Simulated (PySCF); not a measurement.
**How the electrostatic solvation energy scales with the dielectric constant**

System: diethyl sulfide (C$_{4}$H$_{10}$S), singlet, geometry from GFN2-xTB. Level: HF/6-31G in PySCF. Sums are taken with unrounded values, so a last digit can differ.

IEF-PCM at a fixed geometry gives E(solvent) - E(gas) = -4.03 kcal/mol in acetonitrile (ε = 35.688). Other solvents: 2-propanol (ε = 19.264), tetrahydrofuran (ε = 7.4257), n-hexane (ε = 1.8819).

Task: Estimate the other solvents by scaling with f(ε) = (ε - 1)/(2ε + 1) (Onsager, for a dipole).

Result: f = 0.4793 for acetonitrile; each estimate is -4.03 × f(ε)/0.4793.
| solvent | f(ε) | estimate (kcal/mol) | IEF-PCM run (kcal/mol) |
|---|---|---|---|
| 2-propanol | 0.4621 | -3.89 | -3.86 |
| tetrahydrofuran | 0.4054 | -3.41 | -3.32 |
| n-hexane | 0.1851 | -1.56 | -1.42 |
The scaling leaves out higher multipoles, the cavity's shape and the solute's polarisation. Cavity and dispersion terms are in neither column.
